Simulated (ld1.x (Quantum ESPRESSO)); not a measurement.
## Cutoff test, No, TM

| Quantity | Value |
| --- | --- |
| Element | nobelium (No) |
| Generator | ld1.x (Quantum ESPRESSO) 7.5 |
| Type | norm-conserving Troullier–Martins (Kleinman–Bylander form) |
| Functional | LDA (PZ) |
| Relativity | scalar-relativistic |
| Frozen core | [Xe] 4f14 5d10 |
| Valence charge | 24 |
| Reference configuration | 5f14 6s2 6p6 6d0 7s2 7p0 |
| Partial waves | 6p (bound): rc 2.38 bohr; 6d (bound, empty): rc 2.16 bohr; 5f (bound): rc 1.42 bohr; 6s (bound): rc 1.52 bohr |
| Local potential | the s channel |
| Core correction | a·sin(br)/r model core, default radius (core density twice the valence density) |

Occupied shells without a wave of their own: 7s. They enter only through the test configuration that unscreens the potential, and ld1.x also counts them in the model core charge.

The pseudo-atom Hamiltonian at the reference potential is diagonalised in spherical Bessel functions j_l(qr) that vanish at 20 bohr, with q² up to the cutoff. All-electron valence levels (Ry): 6p -1.9003, 7p -0.0618, 6d -0.0304, 5f -0.4368, 6s -4.7271, 7s -0.3198.

Question: How do the lowest levels (Ry) of each channel move with the cutoff, and are there ghosts?

Answer:

| cutoff (Ry) | p #1 | p #2 | p #3 | d #1 | f #1 | s #1 | s #2 | Σ f·Δε (mRy) |
| --- | --- | --- | --- | --- | --- | --- | --- | --- |
| 8 | -1.8068 | -0.0563 | 0.0609 | -0.0184 | 0.1036 | -4.0998 | -0.2873 | 9479.9 |
| 18 | -1.8991 | -0.0634 | 0.0581 | -0.0301 | 0.1036 | -4.5332 | -0.3130 | 8007.3 |
| 35 | -1.9003 | -0.0635 | 0.0581 | -0.0303 | 0.1036 | -4.6905 | -0.3342 | 7642.9 |
| 55 | -1.9003 | -0.0635 | 0.0581 | -0.0303 | 0.1036 | -4.7161 | -0.3353 | 7589.2 |
| 80 | -1.9003 | -0.0636 | 0.0581 | -0.0303 | 0.0323 | -4.7254 | -0.3365 | 6569.5 |
| 120 | -1.9003 | -0.0636 | 0.0581 | -0.0303 | -0.4153 | -4.7269 | -0.3366 | 301.3 |
| 200 | -1.9003 | -0.0636 | 0.0581 | -0.0303 | -0.4366 | -4.7271 | -0.3366 | 2.5 |
| 350 | -1.9003 | -0.0636 | 0.0581 | -0.0303 | -0.4368 | -4.7271 | -0.3366 | 0.0 |
| 400 | -1.9003 | -0.0636 | 0.0581 | -0.0303 | -0.4368 | -4.7271 | -0.3366 | 0.0 |

Result: no extra level below or beside the all-electron valence levels (p, d, f, s tested); 10 mRy is reached at 160 Ry and 1 mRy at 260 Ry.

ld1.x takes every shell without a wave as core, so the model core holds the 7s electrons as well and exchange and correlation see them twice. This cancels in the reference configuration, but the file is broken for other ones, and its errors say nothing about a proper core correction. 1 of 9 tests not solved or not reliable.

Run time: the run behind this took 3.3 s (wall time) on one thread (processor not recorded).
